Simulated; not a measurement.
Reaction (substitution at a C–Si bond): `N=C(Cl)[SiH2]O` + NH₃ → `N=C(N)Cl` + `O[SiH3]`

Program: an electronic-structure code. Geometries: PBE0-D4/def2-TZVP. ΔE: electronic, gas phase. CBS: MP2 limit from def2 TZ/QZ plus the TZ coupled-cluster correction, frozen cores. This one scheme is used for every species. DFT in def2-TZVPP. B3LYP here is the variant with VWN-RPA as its local correlation; programs differ in this. Each species was taken in one conformer, which may not be the lowest.

```json
{"level": "B3LYP-D4", "ΔE (kJ/mol)": "14.6"}
{"level": "ωB97X-V", "ΔE (kJ/mol)": "11.0"}
{"level": "BHLYP", "ΔE (kJ/mol)": "7.2"}
{"level": "CCSD(T)/def2-SVP", "ΔE (kJ/mol)": "5.4"}
```

(1) What does CCSD(T)/CBS give? (An estimate is asked.)

(2) What do rigid-rotor, harmonic-oscillator terms from PBE0-D4/def2-TZVP frequencies (298.15 K, 1 bar) make of the CCSD(T)/CBS value? (Best estimate.)

Largest T1 diagnostic among the species: 0.013.

Answers

(1) Computed: +24.7 kJ/mol. The listed levels differ from it by -10.1, -13.7, -17.5, -19.3 kJ/mol.

(2) The calculation gave: ΔZPE = -0.9 kJ/mol, ΔH = +20.6 kJ/mol, ΔS = 10 J/(mol·K), ΔG = +17.6 kJ/mol.

From BLYP to BHLYP (50 % exact exchange), in def2-TZVPP and without D4, ΔE moves by −3.7 kJ/mol. Leaving LDA and LC-ωPBE aside and taking each functional with its dispersion term where it has one, the values, not all of them listed here, spread over 7.8 kJ/mol, from r2SCAN0-D4 to BLYP-D4. LDA lies −9.6 kJ/mol from PBE without D4.

CCSD(T)/CBS has its own doubt, a few kJ/mol and more with outer-core shells, so smaller differences from it don't rank the levels.

Wall times of runs on species here (4 to 9 atoms): CCSD(T)/def2-SVP single point (4 runs), 0.4 to 2.5 s each; LC-wPBE/def2-TZVPP single point (3 runs), 0.75 to 1.9 s each; wB97X-V/def2-TZVPP single point (4 runs), 1.9 to 4.9 s each; PBE0-D4/def2-TZVP vibrational analysis (4 runs), 7.5 to 90 s each. They ran on 2 to 4 threads of various AMD EPYC and Intel Xeon processors (where recorded). Some hosts were shared, so the times are rough. The program was a development build.
